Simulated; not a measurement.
The mendelevium ion Md79+, 22 electrons, occupied as [Ar] 3d4. Method: scalar-relativistic Kohn-Sham, PBE, spin-unpolarised, spherical densities, point nucleus; computed with a radial shooting solver on a logarithmic mesh with Libxc functionals.

Normalised radial functions P(r) = r R(r), r in bohr:

r              2s       3s
0.001298   1.8010   0.9066
0.001452   1.9028   0.9569
0.001611   1.9979   1.0037
0.001787   2.0923   1.0498
0.001999   2.1920   1.0982
0.002218   2.2810   1.1409
0.002461   2.3648   1.1806
0.002753   2.4468   1.2185
0.003055   2.5127   1.2479
0.003417   2.5692   1.2716
0.003791   2.6048   1.2842
0.004207   2.6206   1.2859
0.004705   2.6108   1.2731
0.005221   2.5723   1.2451
0.005793   2.5007   1.1993
0.006479   2.3813   1.1270
0.00719    2.2262   1.0363
0.007978   2.0241   0.9204
0.008923   1.7494   0.7657
0.009901   1.4384   0.5929
0.01107    1.0413   0.3752
0.01229    0.6154   0.1449
0.01363    0.1373  -0.1098
0.01525   -0.4294  -0.4058
0.01692   -0.9939  -0.6934
0.01878   -1.5821  -0.9832
0.021     -2.2227  -1.2831
0.0233    -2.8025  -1.5338
0.02607   -3.3831  -1.7529
0.02892   -3.8545  -1.8881
0.03209   -4.2350  -1.9373
0.0359    -4.5164  -1.8731
0.03983   -4.6393  -1.6892
0.0442    -4.6180  -1.3779
0.04943   -4.4330  -0.9022
0.05485   -4.1219  -0.3446
0.06086   -3.6991   0.2969
0.06808   -3.1554   1.0355
0.07554   -2.6089   1.7115
0.08449   -2.0224   2.3626
0.09375   -1.5178   2.8368
0.104     -1.0798   3.1392
0.1164    -0.7007   3.2424
0.1291    -0.4385   3.1296
0.1433    -0.2554   2.8412
0.1602    -0.1306   2.3884
0.1778    -0.0640   1.9008
0.1973    -0.0285   1.4127
0.2207    -0.0105   0.9453
0.2448    -0.0037   0.5992
0.2739    -0.0010   0.3326
0.3039    -0.0003   0.1743
0.3372    -0.0001   0.0821
0.3771    0.0000   0.0320
0.4185    0.0000   0.0117

2s: eigenvalue -35006 eV, 1 radial node at r = 0.0140 bohr, <r> = 0.0491 bohr, 90 % of the charge inside 0.0771 bohr. 3s: eigenvalue -13319.0 eV, 2 radial nodes at r = 0.0131, 0.0581 bohr, <r> = 0.123 bohr, 90 % of the charge inside 0.180 bohr.

Timing: the calculation behind this took 0.08 s (wall time) on one thread (processor not recorded).
